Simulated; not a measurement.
Ra2+, 86 electrons, occupied as [Rn] (the NIST ground configuration). All-electron calculation, Dirac Kohn-Sham, PBE, spin-unpolarised, spherical densities, point nucleus. Program: a radial shooting solver on a logarithmic mesh with Libxc functionals.

X-ray form factor f0, the Fourier transform of the density (f0(0) = 86):

sin(theta)/lambda (1/angstrom),f0 (electrons)
0.05,84.962
0.1,82.129
0.15,78.180
0.2,73.835
0.25,69.591
0.3,65.673
0.4,58.858
0.5,53.042
0.6,47.944
0.8,39.653
1,33.395
1.25,27.312
1.5,22.578
2,16.643

Run time: the calculation behind this took 0.18 s of wall time on one thread (processor not recorded).
